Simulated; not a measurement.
Z-matrix (Å, degrees):
```
C
O 1 1.445
Si 1 2.165 2 50.2
Si 1 1.907 2 111.5 3 -118.6
O 1 1.445 2 100.5 3 -0.4
H 1 1.097 2 109.5 3 114.8
H 3 1.484 1 125.0 2 90.2
H 3 1.483 1 125.4 2 -89.8
H 4 1.484 1 107.6 2 55.7
H 4 1.485 1 109.3 2 -64.3
H 4 1.485 1 109.3 2 175.7
```

The species carries charge 0 and has multiplicity 1.

Task: List the ωB97M-V/def2-TZVPP orbital energies in eV. (Best estimate.)

Result: The calculation gave: Occupied: -1808.24, -1806.96, -526.35, -526.35, -284.37, -149.17, -148.08, -103.35, -103.28, -103.25, -102.19, -102.18, -102.18, -33.04, -29.85, -21.48, -18.03, -17.09, -16.51, -16.08, -15.06, -13.02, -12.35, -12.31, -12.11, -11.91, -11.79, -9.77. Lowest empty: 1.10, 1.96, 2.61, 2.90, 3.40, 3.54, 3.64, 3.82.

Wall time of a run on this molecule (11 atoms): wB97M-V/def2-TZVPP single point, 10 s. It ran on 4 threads of Arm Neoverse V2. The host was shared with other jobs. The program was a development build.
